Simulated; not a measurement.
`[SiH3]C([SiH3])=[Se]` + `N[SiH2][SiH2]Cl` → `[SiH3]N[SiH2][SiH2]Cl` + `[SiH3]C=[Se]`  (ligand exchange at the Si–C bond)

Program: an electronic-structure code. Geometries: PBE0-D4/def2-TZVP. ΔE: electronic, gas phase. CBS: MP2 limit from def2 TZ/QZ plus the TZ coupled-cluster correction, frozen cores. For Se outer-core shells are correlated without core-valence functions, which leaves a few kJ/mol of doubt a bond. Scalar relativity is left out up to krypton. Each species was taken in one conformer, which may not be the lowest.

| species | HF/def2-QZVPP energy (Eh) |
| --- | --- |
| `[SiH3]C([SiH3])=[Se]` | -3019.13016 |
| `N[SiH2][SiH2]Cl` | -1095.47863 |
| `[SiH3]N[SiH2][SiH2]Cl` | -1385.61788 |
| `[SiH3]C=[Se]` | -2729.01347 |

Work out ΔE.

ΔE = (-1385.61788) + (-2729.01347) − (-3019.13016) − (-1095.47863) = -0.02256 Eh = -59.2 kJ/mol. CCSD(T)/CBS gives -47.4 kJ/mol.

Largest T1 diagnostic among the species: 0.014.

In def2-TZVPP, CCSD(T) changes the Hartree–Fock value by +9.9 kJ/mol (the triples alone add +2.2 kJ/mol) and MP2 changes it by +12.1 kJ/mol. From PBE to PBE0 (25 % exact exchange), in def2-TZVPP and without D4, ΔE moves by −5.1 kJ/mol. Leaving LDA and LC-ωPBE aside and taking each functional with its dispersion term where it has one, the values, not all of them listed here, spread over 14.8 kJ/mol, from BHLYP-D4 to PBE-D4.

Wall times of runs on species here (7 to 13 atoms): PBE-D4/def2-TZVPP single point (4 runs), 3.8 to 6 s each on 2 to 4 threads; CCSD(T)/def2-TZVPP single point (4 runs), 4.4 s to 10 min each on 2 to 4 threads, plus one NVIDIA H100 GPU for one of the runs. They ran on various AMD EPYC, Arm Neoverse and Intel Xeon processors. The hosts and some GPUs were shared with other jobs. The program was a development build.
